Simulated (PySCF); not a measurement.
A species of formula [C7H10NO]+ has this rotational fingerprint, computed with PySCF, PBE0-D3(BJ)/def2-SVP geometry optimisation, gas phase:

| Quantity | Value |
| --- | --- |
| Rotational constants | A = 2626, B = 1581, C = 999.5 MHz |
| Dipole components (about the centre of mass) | \|μa\| = 0.31 D, \|μb\| = 0.03 D, \|μc\| = 0.01 D |
| Inertial defect | -6.52 u·Å² |
| κ | -0.29 |

Problem. Which candidate fits, each taken in the one conformer that was computed?
A. `[CH3:1][O:2][c:3]1[cH:4][cH:5][cH:6][c:7]([NH3+:8])[cH:9]1` (charge +1) with C1–O2–C3–C4 0°
B. `[CH3:1][O:2][c:3]1[cH:4][cH:5][n+:6]([CH3:7])[cH:8][cH:9]1` (charge +1) with C1–O2–C3–C4 179°
C. `[CH3:1][O:2][c:3]1[cH:4][cH:5][cH:6][cH:7][n+:8]1[CH3:9]` (charge +1) with C1–O2–C3–C4 0°
D. `[CH3:1][n+:2]1[cH:3][o:4][cH:5][c:6]1[CH:7]1[CH2:8][CH2:9]1` (charge +1) with C5–C6–C7–C8 40°
E. `[CH2:1]=[CH:2][c:3]1[o:4][cH:5][cH:6][n+:7]1[CH2:8][CH3:9]` (charge +1) with C1–C2–C3–O4 1°, C6–N7–C8–C9 -91°
F. `[CH2:1]=[CH:2][CH2:3][c:4]1[cH:5][o:6][cH:7][n+:8]1[CH3:9]` (charge +1) with C1–C2–C3–C4 126°, C2–C3–C4–C5 109°

Solution. C. It is COc1cccc[n+]1C, an asymmetric top. The candidates at the same level (rigid rotor, commonest isotopes):

```csv
SMILES,A (MHz),B (MHz),C (MHz),μa (D),μb (D),μc (D),Δ (u·Å²),point group,rotor
COc1cccc([NH3+])c1,3508,1104,848.0,8.05,2.62,0.04,-6.05,near Cs,asymmetric top
COc1cccc[n+]1C,2626,1581,999.5,0.31,0.03,0.01,-6.52,–,asymmetric top
COc1cc[n+](C)cc1,4911,999.0,839.2,2.59,1.45,0.01,-6.59,–,near-prolate asymmetric top
C[n+]1cocc1C1CC1,2984,1305,982.9,2.56,2.04,0.00,-42.54,near Cs,asymmetric top
C=Cc1occ[n+]1CC,2191,1576,985.8,0.89,0.17,0.43,-38.71,C1,asymmetric top
C=CCc1coc[n+]1C,3223,1178,933.7,1.90,2.06,0.39,-44.59,C1,asymmetric top
```

`C[n+]1cocc1C1CC1` has B 17 % too low; `COc1cc[n+](C)cc1` has A 87 % too high; `C=CCc1coc[n+]1C` has B 25 % too low; `COc1cccc([NH3+])c1` has A 34 % too high; `C=Cc1occ[n+]1CC` has A 17 % too low. No structure here is proved a minimum.

Run times: 6 timed runs behind this (PBE0-D3(BJ)/def2-SVP geometry optimisation; inputs of 19 atoms) took 1.7 to 3.7 min of wall time each (median 1.8 min), on one thread of various Arm Neoverse and Intel Xeon processors (where recorded). Some hosts were shared, so the times are rough.
